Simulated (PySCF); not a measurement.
Members of one family of related compounds. Computed with TDDFT CAM-B3LYP/def2-SVPD, vertical, gas phase, core orbitals frozen in the response in PySCF. Geometries: PBE0-D3(BJ)/def2-SVP; one conformer of each isolated species. Triplets are in the Tamm–Dancoff approximation. 'Strongest' means the level of largest summed f among the lowest 10 singlets; it needn't be the same kind of state in each.

Question: Rank by computed HOMO–LUMO gap, highest first.
A. `FC(F)Oc1ccco1`
B. `N(c1ccco1)(C)C`
C. `c1ccc(OC(C)=O)o1`
D. `c1ccc(o1)-c1occc1`
E. `C#Cc1ccco1`
F. `C[Si](C)(C)Oc1ccco1`
G. `o1cccc1S(=O)(=O)O`
H. `Bc1ccco1`

Answer: A (9.02 eV), G (8.79 eV), C (8.35 eV), F (8.12 eV), E (7.91 eV), B (7.78 eV), H (7.58 eV), D (7.16 eV).

```csv
SMILES,gap (eV),LUMO (eV),α (au),strongest (eV),T1 (eV),f (S1),S1 mainly
FC(F)Oc1ccco1,9.02,1.17,65.7,6.04,3.95,0.175,H→L (90%)
O=S(=O)(O)c1ccco1,8.79,-0.23,77.7,5.88,3.81,0.297,H→L (97%)
CC(=O)Oc1ccco1,8.35,0.62,79.2,5.58,3.91,0.305,H→L (96%)
C[Si](C)(C)Oc1ccco1,8.12,1.05,111.9,5.85,3.88,0.002,H→L (62%)
C#Cc1ccco1,7.91,0.19,74.1,5.19,3.32,0.366,H→L (91%)
CN(C)c1ccco1,7.78,1.26,83.6,5.51,3.73,0.074,H→L (87%)
Bc1ccco1,7.58,-0.90,66.3,4.94,3.13,0.364,H→L (98%)
c1coc(-c2ccco2)c1,7.16,0.17,102.8,4.64,2.94,0.586,H→L (98%)
```

H and L stand for HOMO and LUMO.

- `FC(F)Oc1ccco1`: Löwdin shares by element: HOMO carbon 63% or more, oxygen 13% or more (atoms not listed hold the other 24%); LUMO carbon 47% or more, oxygen 17% or more (atoms not listed hold the other 36%).
- `O=S(=O)(O)c1ccco1`: Löwdin shares by element: HOMO carbon 79% (atoms not listed hold the other 21%); LUMO carbon 51% or more, oxygen 14% or more (atoms not listed hold the other 34%).
- `CC(=O)Oc1ccco1`: Löwdin shares by element: HOMO carbon 76% or more (atoms not listed hold the other 24%); LUMO carbon 36% or more, oxygen 30% or more (atoms not listed hold the other 34%).
- `C[Si](C)(C)Oc1ccco1`: Löwdin shares by element: HOMO carbon 61% or more, oxygen 15% or more (atoms not listed hold the other 24%); LUMO carbon 28% or more, silicon 18% (atoms not listed hold the other 54%).
- `C#Cc1ccco1`: Löwdin shares by element: HOMO carbon 68% or more (atoms not listed hold the other 32%); LUMO carbon 59% or more (atoms not listed hold the other 41%).
- `CN(C)c1ccco1`: Löwdin shares by element: HOMO carbon 49% or more, nitrogen 24% (atoms not listed hold the other 27%); LUMO carbon 34% or more, hydrogen 14% or more (atoms not listed hold the other 52%).
- `Bc1ccco1`: Löwdin shares by element: HOMO carbon 80% (atoms not listed hold the other 20%); LUMO carbon 38% or more, boron 35% (atoms not listed hold the other 27%).
- `c1coc(-c2ccco2)c1`: Löwdin shares by element: HOMO carbon 52% or more (atoms not listed hold the other 48%); LUMO carbon 47% or more (atoms not listed hold the other 53%).

Cost: 8 timed runs behind this (TDDFT CAM-B3LYP/def2-SVPD; inputs of 11 to 22 atoms) took 43 s to 4.1 min of wall time each (median 95 s), on one thread of Arm Neoverse V2 (where recorded). Some hosts were shared, so the times are rough.
